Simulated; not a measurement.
Reactions of C3H8O2, SMILES `CCC(O)O`.

Program: an electronic-structure code. Geometries: PBE0-D4/def2-TZVP. ΔE: electronic, gas phase. CBS: MP2 limit from def2 TZ/QZ plus the TZ coupled-cluster correction, frozen cores. This one scheme is used for every species. Functionals use def2-TZVPP. Elements past krypton have def2 core potentials. For In, Nb, Sn outer-core shells are correlated without core-valence functions, which leaves a few kJ/mol of doubt a bond. Each species was taken in one conformer, which may not be the lowest.

| reaction | HF/CBS(def2) (kJ/mol) | B2PLYP (kJ/mol) | PBE-D4 (kJ/mol) | ωB97X-V (kJ/mol) |
| --- | --- | --- | --- | --- |
| `CCC(O)O` + `N#CO` → `N#COC(O)O` + ethane | -5 | -2 | -4 | 1 |
| `CCC(O)O` + `[NH]=[Nb]([F])([F])[F]` → `C[N]=[Nb]([F])([F])[F]` + `CC(O)O` | 5 | -1 | 1 | 8 |
| `CCC(O)O` + dimethyl carbonate → `CCCOC(=O)OC` + `OCO` | 5 | 9 | 9 | 10 |
| `CCC(O)O` + `N[SiH2][SnH3]` → `[CH3][SnH2][SiH2]N` + `CC(O)O` | -15 | -24 | -23 | -17 |
| `CCC(O)O` + `[CH3][In]([OH])[Cl]` → `CC[O][In]([CH3])[Cl]` + `OCO` | 51 | 55 | 53 | 56 |

Question: Give the CCSD(T)/CBS values in the same order. (Estimate.)

Answer: the program gave: 9, 6, 10, -26, 59 kJ/mol.

Largest T1 diagnostic: 0.021, for `[NH]=[Nb]([F])([F])[F]`.

Wall times of runs on species here: PBE0-D4/def2-TZVP vibrational analysis (8 runs), 20 s to 5.6 min each. They ran on 2 to 4 threads of various AMD EPYC, Arm Neoverse and Intel Xeon processors (where recorded). Some shared hosts; development build.
